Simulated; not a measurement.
Results of a calculation; reference values are marked as such.
Code: a radial shooting solver on a logarithmic mesh with Libxc functionals. Model: scalar-relativistic Kohn-Sham, LB94 model potential, spin-polarised, spherical densities, finite nucleus; open shells are filled with parallel spins first (spin-orbit coupling, left out, can overturn this in heavy ions); Fermi nuclear charge, rms radius of each element as measured or else 0.836 A^(1/3) + 0.57 fm. Response by self-consistent Sternheimer equations with the Hartree and adiabatic LDA kernel, the relativistic mass of each level held fixed and spin-orbit coupling left out. For heavy and open-shell atoms this level of theory can miss by tens of per cent. Estimate the static dipole polarisabilities of Sg ([Rn] 5f14 6d4 7s2) and Es ([Rn] 5f11 7s2) and the C6 coefficients of the three pairs.

Answer. alpha = 50.82 and 83.33 bohr^3; C6 = 624.9 (Sg-Sg), 793.4 (Sg-Es), 1052 (Es-Es) hartree bohr^6.

Of two timed runs behind this, the shorter took 4.8 s of wall time and the longer 9 s, on one thread (processor not recorded).
